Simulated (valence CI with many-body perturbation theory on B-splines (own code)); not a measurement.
# Forbidden lines of Og68+

Method: relativistic CI+MBPT: four valence electrons over a frozen Dirac-Fock core [Kr] 4d10, radial functions for each j: 7 s, 7 p, 7 d, 7 f, 4 g, 2 h, with the one-electron correlation potential Σ1, the two-electron term Σ2, the three-electron term Σ3, Breit, model QED; selected CI, second order for the rest, scaled by the run's own slope (own B-spline code, finite nucleus).

No measured spectrum was set against this ion. As an estimate, large intervals hold to a few tenths of a per cent, small ones and those within an open d or f shell to about a per cent. The list stops below the first excitations out of the core. The start configuration was taken from a lighter ion of the sequence.

Lines 51 to 100 of 120 in falling wavelength, among levels below 2937400 cm⁻¹, chosen from the decays that carry over 1 % of a level's rate. Wavelengths and rates use the calculated energies. Electric multipoles are in the length gauge, E1 and E2 with the static RPA response of the core. Weak lines are less certain than strong ones. Lines between different terms over intervals too small for the method are left out, as are lines whose strength nearly cancels. Branching is blank where the lifetime is uncertain.

Levels are named by their leading jj configuration (3d3/2^4 stands for four electrons in 3d with j = 3/2), which in mixed levels can hold well under half, so a name can repeat and another be missing. Letters in brackets count levels of one name in rising energy.

| λ vac (Å) | Upper | Lower | Type | A (s⁻¹) | Branch % |
| --- | --- | --- | --- | --- | --- |
| 229.5 | (4f5/2^2 4f7/2^2) J=7 [a] | (4f5/2^3 4f7/2) J=6 [a] | M1 | 1.37e+06 | 59.5 |
| 229.0 | (4f5/2^2 4f7/2^2) J=4 [b] | (4f5/2^3 4f7/2) J=5 [b] | M1 | 1.28e+05 | 5.8 |
| 227.8 | (4f5/2^3 4f7/2) J=2 [a] | (4f5/2^4) J=2 | M1 | 1.08e+06 | 100.0 |
| 227.6 | (4f5/2^2 4f7/2^2) J=8 [a] | (4f5/2^3 4f7/2) J=8 | M1 | 1.44e+06 | 67.9 |
| 225.9 | (4f5/2^2 4f7/2^2) J=8 [a] | (4f5/2^3 4f7/2) J=7 | M1 | 6.79e+05 | 32.1 |
| 224.9 | (4f5/2^2 4f7/2^2) J=2 [a] | (4f5/2^3 4f7/2) J=3 [b] | M1 | 7.65e+05 | 22.3 |
| 224.9 | (4f5/2^2 4f7/2^2) J=1 [a] | (4f5/2^3 4f7/2) J=2 [b] | M1 | 1.14e+06 | 49.9 |
| 223.7 | (4f5/2^2 4f7/2^2) J=6 [b] | (4f5/2^3 4f7/2) J=5 [b] | M1 | 5.12e+05 | 39.6 |
| 223.7 | (4f5/2^2 4f7/2^2) J=2 [b] | (4f5/2^3 4f7/2) J=2 [b] | M1 | 1.78e+06 | 61.5 |
| 223.1 | (4f5/2^2 4f7/2^2) J=4 [a] | (4f5/2^3 4f7/2) J=3 [a] | M1 | 9.50e+05 | 22.9 |
| 222.9 | (4f5/2^3 4f7/2) J=3 [b] | (4f5/2^4) J=2 | M1 | 2.38e+06 | 96.2 |
| 222.5 | (4f5/2^2 4f7/2^2) J=4 [c] | (4f5/2^3 4f7/2) J=5 [b] | M1 | 8.22e+04 | 2.6 |
| 222.4 | (4f5/2^2 4f7/2^2) J=3 [a] | (4f5/2^3 4f7/2) J=3 [b] | M1 | 1.58e+05 | 4.9 |
| 222.0 | (4f5/2^2 4f7/2^2) J=5 [b] | (4f5/2^3 4f7/2) J=5 [b] | M1 | 9.12e+05 | 59.3 |
| 218.8 | (4f5/2^2 4f7/2^2) J=5 [a] | (4f5/2^3 4f7/2) J=6 [a] | M1 | 1.12e+05 | 3.4 |
| 217.7 | (4f5/2^2 4f7/2^2) J=3 [a] | (4f5/2^3 4f7/2) J=2 [a] | M1 | 1.84e+06 | 57.1 |
| 217.7 | (4f5/2^2 4f7/2^2) J=2 [a] | (4f5/2^3 4f7/2) J=3 [a] | M1 | 6.18e+05 | 18.0 |
| 217.4 | (4f5/2^2 4f7/2^2) J=6 [a] | (4f5/2^3 4f7/2) J=5 [a] | M1 | 3.95e+06 | 91.1 |
| 216.3 | (4f5/2^3 4f7/2) J=4 [a] | (4f5/2^4) J=4 | M1 | 1.87e+06 | 100.0 |
| 215.3 | (4f5/2^2 4f7/2^2) J=3 [a] | (4f5/2^3 4f7/2) J=3 [a] | M1 | 9.15e+05 | 28.3 |
| 214.9 | (4f5/2^2 4f7/2^2) J=2 [b] | (4f5/2^3 4f7/2) J=3 [b] | M1 | 2.64e+05 | 9.1 |
| 214.2 | (4f5/2^3 4f7/2) J=2 [b] | (4f5/2^4) J=2 | M1 | 3.76e+05 | 99.8 |
| 210.7 | (4f5/2^2 4f7/2^2) J=2 [c] | (4f5/2^3 4f7/2) J=2 [b] | M1 | 2.10e+05 | 7.0 |
| 210.5 | (4f5/2^2 4f7/2^2) J=2 [b] | (4f5/2^3 4f7/2) J=2 [a] | M1 | 8.37e+05 | 28.9 |
| 210.1 | (4f5/2^2 4f7/2^2) J=2 [a] | (4f5/2^3 4f7/2) J=1 [a] | M1 | 2.00e+06 | 58.2 |
| 209.4 | (4f5/2^2 4f7/2^2) J=4 [b] | (4f5/2^3 4f7/2) J=3 [b] | M1 | 1.16e+06 | 52.4 |
| 209.2 | (4f5/2^2 4f7/2^2) J=9 | (4f5/2^3 4f7/2) J=8 | M1 | 1.44e+06 | 100.0 |
| 207.1 | (4f5/2^2 4f7/2^2) J=5 [a] | (4f5/2^3 4f7/2) J=4 [a] | M1 | 2.02e+06 | 62.2 |
| 206.8 | (4f5/2^2 4f7/2^2) J=3 [b] | (4f5/2^3 4f7/2) J=2 [b] | M1 | 3.49e+05 | 22.9 |
| 206.8 | (4f5/2^2 4f7/2^2) J=4 [a] | (4f5/2^3 4f7/2) J=4 [a] | M1 | 2.47e+06 | 59.5 |
| 205.4 | (4f5/2^2 4f7/2^2) J=8 [b] | (4f5/2^3 4f7/2) J=8 | M1 | 1.35e+04 |  |
| 204.9 | (4f5/2^3 4f7/2) J=6 [a] | (4f5/2^4) J=4 | E2 | 1.84e+02 | 5.8 |
| 204.1 | (4f5/2^2 4f7/2^2) J=8 [b] | (4f5/2^3 4f7/2) J=7 | M1 | 6.62e+05 |  |
| 204.0 | (4f5/2^2 4f7/2^2) J=4 [c] | (4f5/2^3 4f7/2) J=3 [b] | M1 | 2.22e+06 | 70.6 |
| 203.1 | (4f5/2^2 4f7/2^2) J=4 [b] | (4f5/2^3 4f7/2) J=3 [a] | M1 | 4.10e+05 | 18.5 |
| 202.9 | (4f5/2^2 4f7/2^2) J=2 [c] | (4f5/2^3 4f7/2) J=3 [b] | M1 | 5.62e+05 | 18.6 |
| 202.3 | (4f5/2^2 4f7/2^2) J=1 [a] | (4f5/2^3 4f7/2) J=1 [a] | M1 | 1.13e+06 | 49.6 |
| 201.0 | (4f5/2^3 4f7/2) J=3 [a] | (4f5/2^4) J=4 | M1 | 7.14e+05 | 94.4 |
| 200.1 | (4f5/2^2 4f7/2^2) J=3 [a] | (4f5/2^3 4f7/2) J=4 [a] | M1 | 1.38e+05 | 4.3 |
| 199.3 | (4f5/2^2 4f7/2^2) J=3 [b] | (4f5/2^3 4f7/2) J=3 [b] | M1 | 2.68e+05 | 17.6 |
| 199.0 | (4f5/2^2 4f7/2^2) J=2 [c] | (4f5/2^3 4f7/2) J=2 [a] | M1 | 8.98e+05 | 29.8 |
| 198.0 | (4f5/2^2 4f7/2^2) J=4 [c] | (4f5/2^3 4f7/2) J=3 [a] | M1 | 3.01e+05 | 9.6 |
| 197.1 | (4f5/2^2 4f7/2^2) J=6 [b] | (4f5/2^3 4f7/2) J=7 | M1 | 5.69e+04 | 4.4 |
| 197.0 | (4f5/2^2 4f7/2^2) J=2 [c] | (4f5/2^3 4f7/2) J=3 [a] | M1 | 9.53e+05 | 31.6 |
| 195.5 | (4f5/2^2 4f7/2^2) J=3 [b] | (4f5/2^3 4f7/2) J=2 [a] | M1 | 3.22e+05 | 21.1 |
| 195.3 | (4f5/2^2 4f7/2^2) J=6 [b] | (4f5/2^3 4f7/2) J=6 [a] | M1 | 6.46e+05 | 50.0 |
| 195.2 | (4f5/2^3 4f7/2) J=3 [b] | (4f5/2^4) J=4 | M1 | 9.34e+04 | 3.8 |
| 193.9 | (4f5/2^2 4f7/2^2) J=5 [b] | (4f5/2^3 4f7/2) J=6 [a] | M1 | 5.12e+05 | 33.2 |
| 193.6 | (4f5/2^2 4f7/2^2) J=3 [b] | (4f5/2^3 4f7/2) J=3 [a] | M1 | 1.05e+05 | 6.9 |
| 193.5 | (4f5/2^2 4f7/2^2) J=7 [b] | (4f5/2^3 4f7/2) J=8 | M1 | 4.23e+05 | 46.1 |

Time and hardware: the run behind this took 82 s on one thread of Intel Xeon at 2.3 GHz. The host was shared, so the time is rough.
